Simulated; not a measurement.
One start relaxed at several levels (unnamed code in def2-TZVP with def2 ECPs; the program runs unrestricted): RuF4, multiplicity 5.

```xyz
5

Ru    -0.0211     0.0076    -0.0568
F      2.0732     0.0078     0.0134
F     -0.0347     1.9894     0.0291
F     -2.0324     0.0458     0.0417
F      0.0150    -2.0506    -0.0274
```
Charge 0, spin multiplicity 5.

Bonds are judged by distance (1.2 times the sum of covalent radii, 1.32 for bridging hydrogen, 1.5 where pieces are held stiffly; atoms across a flat four-ring of two O, N, S or halogen bridges, and doubly bridged s-block atoms, are not joined).

The multiplicity alone is fixed; the levels may sit in different spatial states.

```tsv
level	first stationary point	lowering from it (kcal/mol)	final structure	point group	F–Ru bonds (Å)	lowest mode (cm⁻¹)	rough cost (core-s, shared machine)
r2SCAN	minimum	0.0	same bonds, four-coordinate with largest angles of 168° and 168°	D2d	1.844	56	100
B3LYP (VWN5)	minimum	0.0	same bonds, four-coordinate with largest angles of 164° and 164°	D2d	1.850	74	100
PBE0	minimum	0.0	same bonds, four-coordinate with largest angles of 166° and 166°	D2d	1.834	67	100
```

No other multiplicity that converged ends lower. At the end point <S²> = 6.01. Spin–orbit coupling is left out, which matters for heavy atoms.
